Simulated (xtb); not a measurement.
CH4ClGaO, SMILES [CH3][Ga]([OH])[Cl]. All values are semi-empirical tight-binding results from xtb (GFN2-xTB unless named), good for trends rather than for accurate numbers. The structure is a stationary point at GFN2-xTB. The structure was generated by enumeration; whether it is a known compound was not checked. Other conformers were not sampled.

For metal compounds this method's bond lengths and energies can be far off.

* **orbital gap**: 4.55 eV
* **zero-point energy**: 29.5 kcal/mol
* **G − E(el) at 298.15 K (modified RRHO)**: 9.1 kcal/mol
